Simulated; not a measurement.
`[Cl][Al]([Cl])[Br]` + `CCO` → `CC[O][Al]([Cl])[Cl]` + HBr  (ligand exchange at the Al–Br bond)

Gas-phase electronic energies from the program, PBE0-D4/def2-TZVP geometries. CCSD(T)/CBS is the MP2 limit (def2-TZVPP, def2-QZVPP) plus CCSD(T) − MP2 in def2-TZVPP, frozen cores. Functionals use def2-TZVPP. B3LYP here is the variant with VWN-RPA as its local correlation; programs differ in this. For Br outer-core shells are correlated without core-valence functions, which leaves a few kJ/mol of doubt a bond. Scalar relativity is left out up to krypton. Each species was taken in one conformer, which may not be the lowest.

`[Cl][Al]([Cl])[Br]`:

```xyz
4

Cl   -1.358    0.657    1.444
Al   -0.020   -0.023    0.019
Cl    0.176   -2.057   -0.314
Br    1.202    1.424   -1.149
```

`CCO`:

```xyz
9

C     0.188   -0.749    0.488
C     0.066    0.292   -0.604
O    -0.969    1.222   -0.363
H     0.964   -1.479    0.244
H    -0.757   -1.279    0.621
H     0.458   -0.287    1.443
H    -0.186   -0.185   -1.555
H     1.027    0.806   -0.747
H    -0.792    1.659    0.474
```

`CC[O][Al]([Cl])[Cl]`:

Cartesian coordinates in Å:
```
C -0.015 0.019 -1.643
C -0.751 0.307 -0.356
O 0.152 0.627 0.677
Al 0.725 -0.149 2.034
Cl 0.037 -2.046 2.544
Cl 2.133 0.796 3.223
H -0.725 -0.176 -2.452
H 0.628 -0.858 -1.537
H 0.608 0.870 -1.927
H -1.421 1.163 -0.489
H -1.371 -0.553 -0.076
```

HBr:

```xyz
2

Br   -0.614    0.352    0.059
H     0.614   -0.352   -0.059
```

```tsv
level	ΔE (kJ/mol)
B2PLYP	16.3
revPBE	28.0
B3LYP	16.6
SCS-MP2/def2-QZVPP	18.5
```

What does CCSD(T)/CBS give? (Best estimate.)

The calculation gave: +21.6 kJ/mol. The listed levels differ from it by -5.3, 6.4, -5.0, -3.1 kJ/mol.

Largest T1 diagnostic among the species: 0.010.

From BLYP to BHLYP (50 % exact exchange), in def2-TZVPP and without D4, ΔE moves by +3.8 kJ/mol. Leaving LDA and LC-ωPBE aside and taking each functional with its dispersion term where it has one, the values, not all of them listed here, spread over 16.2 kJ/mol, from CAM-B3LYP-D4 to HSE06-D4. LDA lies −7.4 kJ/mol from PBE without D4. In def2-TZVPP, CCSD(T) changes the Hartree–Fock value by −6.3 kJ/mol (the triples alone add −0.0 kJ/mol) and MP2 changes it by −3.5 kJ/mol.

CCSD(T)/CBS has its own doubt, a few kJ/mol and more with outer-core shells, so smaller differences from it don't rank the levels.

Wall-clock times of runs on species here (2 to 11 atoms): LC-wPBE/def2-TZVPP single point, 0.55 s on 2 threads; CAM-B3LYP-D4/def2-TZVPP single point (4 runs), 0.53 to 6 s each on 2 to 4 threads; B3LYP-D4/def2-TZVPP single point (4 runs), 0.55 to 7.5 s each on 2 to 4 threads; MP2/def2-QZVPP single point (3 runs), 15 to 23 s each on 2 to 4 threads; PBE0-D4/def2-TZVP relaxation (4 runs), 2.5 to 33 s each on 2 to 4 threads; PBE0-D4/def2-TZVP vibrational analysis (4 runs), 3.5 s to 3.1 min each on 2 to 4 threads. They ran on AMD EPYC 7R13 or Intel Xeon at 2.8 GHz (where recorded). Some hosts were shared, so the times are rough. The program was a development build.
